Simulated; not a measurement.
The numbers below are computed, except where a source is named.
Bh V, configuration [Rn] 5f14 6d3. Level of theory: Dirac Kohn-Sham, LDA (Slater exchange, Perdew-Wang correlation), spin-unpolarised, spherical densities, finite nucleus; open shells fill j = l - 1/2 first; Fermi nuclear charge, rms radius 5.97 fm (estimated from 0.836 A^(1/3) + 0.57 fm) (a radial shooting solver on a logarithmic mesh with Libxc functionals).

Unscreened Slater integrals over Kohn-Sham orbitals (eV). Large and small components are both included. Empty in this configuration: 6d5/2.

\begin{tabular}{lr}
integral & value \\ \hline
F0(6d3/2,6d3/2) & 13.797 \\
F2(6d3/2,6d3/2) & 7.4753 \\
F0(6d3/2,5f7/2) & 16.946 \\
F2(6d3/2,5f7/2) & 5.4588 \\
G3(6d3/2,5f7/2) & 1.9655 \\
G5(6d3/2,5f7/2) & 1.5426 \\
F0(6d3/2,6p3/2) & 15.345 \\
F2(6d3/2,6p3/2) & 7.9254 \\
G1(6d3/2,6p3/2) & 9.5018 \\
G3(6d3/2,6p3/2) & 5.9777 \\
F0(6d3/2,5f5/2) & 17.005 \\
F2(6d3/2,5f5/2) & 5.3311 \\
G1(6d3/2,5f5/2) & 2.1607 \\
G3(6d3/2,5f5/2) & 1.8366 \\
F0(6d3/2,6d5/2) & 13.457 \\
F2(6d3/2,6d5/2) & 7.2819 \\
G2(6d3/2,6d5/2) & 7.2533 \\
G4(6d3/2,6d5/2) & 4.8980 \\
F0(5f7/2,5f7/2) & 29.300 \\
F2(5f7/2,5f7/2) & 14.786 \\
F4(5f7/2,5f7/2) & 9.7811 \\
F6(5f7/2,5f7/2) & 7.2359 \\
F0(5f7/2,6p3/2) & 20.848 \\
F2(5f7/2,6p3/2) & 8.3812 \\
G2(5f7/2,6p3/2) & 4.2641 \\
G4(5f7/2,6p3/2) & 3.3398 \\
F0(5f7/2,5f5/2) & 29.672 \\
F2(5f7/2,5f5/2) & 14.969 \\
F4(5f7/2,5f5/2) & 9.9052 \\
G2(5f7/2,5f5/2) & 14.932 \\
G4(5f7/2,5f5/2) & 9.8847 \\
G6(5f7/2,5f5/2) & 7.3150 \\
F0(5f7/2,6d5/2) & 16.235 \\
F2(5f7/2,6d5/2) & 4.9617 \\
F4(5f7/2,6d5/2) & 2.5067 \\
G1(5f7/2,6d5/2) & 1.9343 \\
G3(5f7/2,6d5/2) & 1.6641 \\
G5(5f7/2,6d5/2) & 1.3191 \\
F0(6p3/2,6p3/2) & 17.793 \\
F2(6p3/2,6p3/2) & 9.7811 \\
F0(6p3/2,5f5/2) & 20.960 \\
F2(6p3/2,5f5/2) & 8.2490 \\
G2(6p3/2,5f5/2) & 4.0047 \\
G4(6p3/2,5f5/2) & 3.1685 \\
F0(6p3/2,6d5/2) & 14.843 \\
F2(6p3/2,6d5/2) & 7.4766 \\
G1(6p3/2,6d5/2) & 8.5952 \\
G3(6p3/2,6d5/2) & 5.4226 \\
F0(5f5/2,5f5/2) & 30.059 \\
F2(5f5/2,5f5/2) & 15.174 \\
F4(5f5/2,5f5/2) & 10.048 \\
F0(5f5/2,6d5/2) & 16.287 \\
F2(5f5/2,6d5/2) & 4.8401 \\
F4(5f5/2,6d5/2) & 2.4110 \\
G1(5f5/2,6d5/2) & 1.7666 \\
G3(5f5/2,6d5/2) & 1.5526 \\
G5(5f5/2,6d5/2) & 1.2393 \\
F0(6d5/2,6d5/2) & 13.148 \\
F2(6d5/2,6d5/2) & 7.1401 \\
F4(6d5/2,6d5/2) & 4.8208 \\
\end{tabular}

The calculation behind this needed 0.27 s (wall time) on one thread (processor not recorded).
